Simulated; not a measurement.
The numbers below are computed, except where a source is named.
Species: Ga3+. Configuration: [Ar] 3d9.5 4d0.5 (fractional occupations, a model configuration).

Level of theory: Dirac Kohn-Sham, BLYP, spin-unpolarised, spherical densities, point nucleus; open shells are shared between the two j in proportion to 2j + 1 (a radial shooting solver on a logarithmic mesh with Libxc functionals).

Energy parts (Ry):
part                       energy
total                 -3883.08230
kinetic                3960.54544
electron-nucleus      -9286.10129
Hartree                1592.14106
exchange-correlation   -149.66751

Orbitals (lengths in bohr, moments of r in powers of bohr; <r^-3> diverges for s and p1/2; r(90%) holds 90 % of the orbital's charge):
| orbital | occ. | eigenvalue (Ry) | <1/r> | <r^4> | r(90%) | <r^-3> |
|---|---|---|---|---|---|---|
| 1s1/2 | 2 | -754.9436 | 31.30 | 0.00002598 | 0.0868 | - |
| 2s1/2 | 2 | -95.79367 | 6.884 | 0.005433 | 0.337 | - |
| 2p1/2 | 2 | -85.16933 | 6.845 | 0.003841 | 0.308 | - |
| 2p3/2 | 4 | -83.13458 | 6.670 | 0.004085 | 0.313 | 861.3 |
| 3s1/2 | 2 | -13.85292 | 2.199 | 0.3833 | 0.972 | - |
| 3p1/2 | 2 | -10.41299 | 2.073 | 0.4795 | 1.03 | - |
| 3p3/2 | 4 | -10.14316 | 2.031 | 0.5100 | 1.04 | 115.1 |
| 3d3/2 | 3.8 | -4.35376 | 1.707 | 1.299 | 1.30 | 12.57 |
| 3d5/2 | 5.7 | -4.31782 | 1.696 | 1.332 | 1.30 | 12.24 |
| 4d3/2 | 0.2 | -1.27729 | 0.4150 | 199.3 | 4.68 | 0.9234 |
| 4d5/2 | 0.3 | -1.27466 | 0.4142 | 201.1 | 4.69 | 0.9092 |

The highest occupied level is 4d5/2 at -17.343 eV. The density falls to 0.001 e/bohr^3 at r = 3.52 bohr.

The run behind this needed 0.1 s of wall time on one thread (processor not recorded).
